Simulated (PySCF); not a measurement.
Mean harmonic wavenumber (cm⁻¹) of eight boron compounds: PBE-D3(BJ) beside PBE0-D3(BJ), computed with PySCF for isolated molecules in the bases named; differences from unrounded values. The eight are the first of their class met in an unordered collection, after screening for sound electronic states; none was chosen by its value. Each level has its own optimised geometry.

| molecule | basis | PBE0-D3(BJ) | PBE-D3(BJ) | difference |
|---|---|---|---|---|
| B(H)(Me)2(SH2) (C2H9BS), SMILES B(C)C.S (of its parts, which are bonded in the computed structure), neutral, multiplicity 1 | def2-SVP | 1396 | 1353 | -43 |
| C2H5BBrN, SMILES C=CB(N)Br | def2-SVP | 1374 | 1328 | -46 |
| C2H8AsB, SMILES CB(C)[AsH2] | def2-SVP | 1356 | 1312 | -44 |
| BClBr2, SMILES BrB(Cl)Br | def2-SVP | 491 | 473 | -18 |
| B(CCH)(Me)(OMe) (C₄H₇BO), SMILES CB(OC)C#C | def2-SVP | 1370 | 1324 | -46 |
| B(All)(H)2 (C3H7B), SMILES BCC=C | def2-SVP | 1457 | 1410 | -47 |
| C₂H₆BBrO, SMILES B(OCC)Br | def2-SVP | 1383 | 1337 | -46 |
| B(CCH)(Cl)(Me) (C3H4BCl), SMILES ClB(C)C#C | def2-SVP | 1274 | 1233 | -41 |

PBE-D3(BJ) lies below PBE0-D3(BJ) in 8 and above it in 0 of the eight; the mean signed difference is -41 and the largest -47 cm⁻¹.
